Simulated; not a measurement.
Results of a calculation; reference values are marked as such.
Species: neutral neodymium. Configuration: [Xe] 4f4 6s2. Level of theory: scalar-relativistic Kohn-Sham, PBE, spin-polarised, spherical densities, finite nucleus; open shells are filled with parallel spins first (spin-orbit coupling, left out, can overturn this in heavy ions); Fermi nuclear charge, rms radius 4.9123 fm (a radial shooting solver on a logarithmic mesh with Libxc functionals).

Normalised radial functions P(r) = r R(r), r in bohr:

r	6s up
0.002478	0.0225
0.003386	0.0279
0.004588	0.0337
0.006268	0.0395
0.008564	0.0439
0.0117	0.0447
0.01598	0.0390
0.02166	0.0242
0.02959	-0.0022
0.04043	-0.0364
0.05523	-0.0658
0.07546	-0.0683
0.1023	-0.0263
0.1397	0.0517
0.1909	0.1044
0.2607	0.0563
0.3534	-0.0757
0.4828	-0.1535
0.6595	-0.0407
0.901	0.1729
1.231	0.2420
1.668	0.0557
2.279	-0.2681
3.114	-0.4995
4.254	-0.5233
5.811	-0.3601
7.876	-0.1645
10.76	-0.0448
14.7	-0.0064

6s up: eigenvalue -3.572 eV, 5 radial nodes at r = 0.0290, 0.115, 0.300, 0.701, 1.77 bohr, <r> = 4.40 bohr, 90 % of the charge inside 6.48 bohr.

The run behind this took 0.27 s of wall time on one thread (processor not recorded).
